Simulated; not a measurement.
Harmonic frequencies (cm⁻¹) at PBE0-D4/def2-TZVP from the program: 78, 88, 95, 109, 217, 232, 261, 333, 558, 642, 770, 1180, 1190, 1230, 1486, 1496, 1501, 2701, 3017, 3086, 3095.

Each molecule was computed in one conformer, which needn't be the lowest.

(1) Which molecule is it?
A. `O[CH2][Al]([SH])[Br]`
B. `[F][Al]([F])[O][SiH3]`
C. `C[S][AlH][F]`
D. `C[O][Al]([SH])[Br]`

Answers

(1) D.

Wall times of runs on species here: PBE0-D4/def2-TZVP vibrational analysis (4 runs), 76 s to 2.3 min each. They ran on 2 to 4 threads (processor not recorded). Development build of the program.
